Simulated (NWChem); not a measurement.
CH$_{8}$BP; SMILES of its parts BC.P

```xyz
11

B      0.7481    -0.6553     0.0000
H      1.4357    -0.5616    -1.0127
H      1.4357    -0.5616     1.0127
C     -0.3679    -1.8199     0.0000
H      0.1518    -2.7929     0.0000
H     -1.0187    -1.8163    -0.8908
H     -1.0187    -1.8163     0.8908
P     -0.0946     1.1060     0.0000
H     -0.9415     1.4688     1.0795
H     -0.9415     1.4688    -1.0795
H      0.7826     2.2173     0.0000
```
Atoms are numbered in this order, from 1.

Results from NWChem. Coordinates come from a PBE0/def2-SVP optimisation. LC-ωPBE (HJS hole) with def2-SVP; x = 1 − exp(−ω/0.25 bohr⁻¹) is a scale chosen for this fit.

| row | x | −ε(HOMO) (eV) |
|---|---|---|
| ω = 0.10 | 0.330 | 8.05 |
| ω = 0.15 | 0.451 | withheld |
| ω = 0.50 | 0.865 | 11.11 |
| ω = 0.60 | 0.909 | 11.41 |
| ω = 0.80 | 0.959 | 11.75 |

### Question
Fit a straight line of the last column on the one before it, predict the withheld value, and compare with the run.

### Answer

1. Means of the 4 shown rows: x = 0.7658, y = 10.580. Slope Σ(x − x̄)(y − ȳ)/Σ(x − x̄)² = 1.500/0.2576 = 5.823; intercept 6.121.
2. The shown rows scatter about the line by 0.033 (root mean square); the largest residual is -0.05, at ω = 0.50.
3. At x = 0.451 (ω = 0.15; inside the shown range) the line gives 8.75.
4. The run gives 8.68, -0.07 from the line, 2.1 times the scatter.
